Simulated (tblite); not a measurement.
C4H11N3.
Numbering: `[H]/[N:1]=[CH:2]/[CH:3]([CH2:4][NH2:5])[CH2:6][NH2:7]` (hydrogens: H8 on N1; H9 on C2; H10 on C3; H11, H12 on C4; H13, H14 on N5; H15, H16 on C6; H17, H18 on N7)

Computed with GFN2-xTB (tblite), gas phase: Langevin dynamics at 400 K from the optimised GFN2-xTB geometry, time step 0.5 fs, friction 0.01 fs⁻¹, 2000 steps. The instantaneous temperature is 2·E(kin)/(3Nk) with all 3N coordinates.

```
t (fs)  T (K)  E(pot) above start (eV)  N1=C2 (Å)  C2–C3 (Å)  C3–C4 (Å)  C4–N5 (Å)  C3–C6 (Å)  N1–H8 (Å)  N1–C2–C3–C4 (°)
     0    339                    0.000      1.257      1.490      1.556      1.442      1.530      1.018               87
    25    198                    0.391      1.281      1.543      1.573      1.420      1.523      1.027               82
    50    230                    0.516      1.245      1.527      1.525      1.463      1.488      1.019               84
    75    241                    0.565      1.254      1.500      1.597      1.472      1.532      1.037               93
   100    289                    0.626      1.287      1.491      1.533      1.445      1.501      0.989               89
   125    439                    0.427      1.255      1.494      1.561      1.404      1.544      1.049               94
   150    328                    0.683      1.228      1.479      1.657      1.386      1.501      1.015               93
   175    335                    0.754      1.284      1.462      1.580      1.380      1.505      1.011               98
   200    356                    0.759      1.273      1.570      1.581      1.492      1.557      1.031               94
   225    300                    1.001      1.234      1.539      1.501      1.500      1.544      1.015              102
   250    425                    0.607      1.286      1.521      1.499      1.480      1.562      1.016               93
   275    353                    0.587      1.280      1.503      1.572      1.458      1.566      1.020               81
   300    336                    1.080      1.241      1.480      1.527      1.424      1.508      1.011               80
   325    447                    0.980      1.251      1.484      1.625      1.443      1.531      1.020               73
   350    446                    0.993      1.260      1.469      1.502      1.499      1.576      0.993               80
   375    261                    1.498      1.257      1.481      1.539      1.531      1.579      1.006               73
   400    441                    0.850      1.272      1.457      1.614      1.456      1.530      1.047               58
   425    390                    0.765      1.243      1.559      1.561      1.436      1.542      1.007               52
   450    352                    0.722      1.268      1.559      1.573      1.460      1.579      1.033               47
   475    350                    0.742      1.264      1.437      1.558      1.415      1.555      0.998               36
   500    356                    1.088      1.264      1.517      1.619      1.417      1.570      1.051               39
   525    257                    1.188      1.230      1.573      1.474      1.497      1.541      0.974               60
   550    301                    1.191      1.268      1.502      1.567      1.503      1.553      1.092               72
   575    410                    0.931      1.263      1.477      1.557      1.430      1.545      0.959               97
   600    418                    0.787      1.259      1.475      1.578      1.427      1.529      1.071               98
   625    324                    1.060      1.244      1.537      1.581      1.443      1.594      0.955               94
   650    405                    0.612      1.243      1.546      1.502      1.438      1.509      1.098               90
   675    302                    1.124      1.283      1.472      1.529      1.462      1.484      0.949               81
   700    268                    1.100      1.241      1.450      1.618      1.459      1.553      1.095               75
   725    399                    0.956      1.255      1.548      1.483      1.455      1.609      0.943               95
   750    358                    0.784      1.254      1.542      1.573      1.460      1.510      1.079              112
   775    372                    0.778      1.281      1.468      1.605      1.483      1.554      0.993              127
   800    350                    0.679      1.263      1.505      1.477      1.496      1.556      1.063              131
   825    287                    0.747      1.249      1.572      1.494      1.479      1.560      1.007              141
   850    214                    0.961      1.282      1.496      1.582      1.451      1.603      1.028              156
   875    356                    0.615      1.270      1.492      1.544      1.438      1.575      1.041              150
   900    281                    0.852      1.255      1.454      1.519      1.456      1.600      1.001              152
   925    285                    1.203      1.251      1.444      1.516      1.452      1.507      1.131              146
   950    349                    1.028      1.274      1.514      1.541      1.554      1.573      0.927              157
   975    468                    0.961      1.218      1.473      1.525      1.509      1.578      1.104              148
  1000    303                    1.102      1.252      1.437      1.488      1.432      1.551      0.958              140
```

Question: From 500 fs on, how do temperature and potential energy compare with equipartition?

Answer: The mean temperature of these 21 frames is 336 K against the target 400 K, and the mean potential energy 0.94 eV against 48 × kT/2 = 0.83 eV for 48 classical harmonic modes. For 18 atoms in a canonical ensemble the temperature itself scatters by T·√(2/(3N)) = 77 K; here its standard deviation is 61 K. The whole run lasts only 10 friction times of 100 fs, so these averages carry a wide statistical error.

Question: What are the kinetic and total energies of the listed frame with the highest potential energy?

Answer: The one at 375 fs, 1.498 eV above the start. Its kinetic energy is 3NkT/2 = 0.606 eV at 261 K, so the sum is 2.10 eV; over the listed frames the sum runs from 0.79 to 2.10 eV, since the thermostat adds and removes energy.

Question: How much do the listed bonds fluctuate from 500 fs on?

Answer: 
| bond | at the start (Å) | mean (Å) | standard deviation (Å) |
| --- | --- | --- | --- |
| N1=C2 | 1.257 | 1.257 | 0.016 |
| C2–C3 | 1.490 | 1.500 | 0.040 |
| C3–C4 | 1.556 | 1.541 | 0.045 |
| C4–N5 | 1.442 | 1.464 | 0.033 |
| C3–C6 | 1.530 | 1.555 | 0.033 |
| N1–H8 | 1.018 | 1.025 | 0.062 |

The motion is classical and holds no zero-point motion.

What follows is the cost of the whole dynamics run. On one thread, Intel Xeon Platinum 8375C at 2.90 GHz (x86_64), no GPU, shared host with 64 logical CPUs at a one-minute load of 31, this took 15 s wall and 0.18 GiB of memory at its peak.
